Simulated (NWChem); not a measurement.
```csv
,SMILES,formula,geometry optimised at
A,CO[SiH](F)F,CH4F2OSi,PBE-D3(BJ)/def2-SVP
B,COB(N)O,CH6BNO2,PBE-D3(BJ)/def2-SVP
C,[SiH3][O][GeH2][Cl],GeSiH5OCl,PBE0/def2-SVP
D,[CH3][Sc]([NH2])[NH2],CH7N2Sc,PBE0/def2-SVP
```

### Question
Rank by vertical ionisation energy (ΔSCF), lowest first, as NWChem gives it at Hartree-Fock/6-31G*. Flexible species stand in one conformer each, which need not be the lowest.

### Answer
D (7.77 eV), B (9.04 eV), C (10.26 eV), A (10.59 eV)
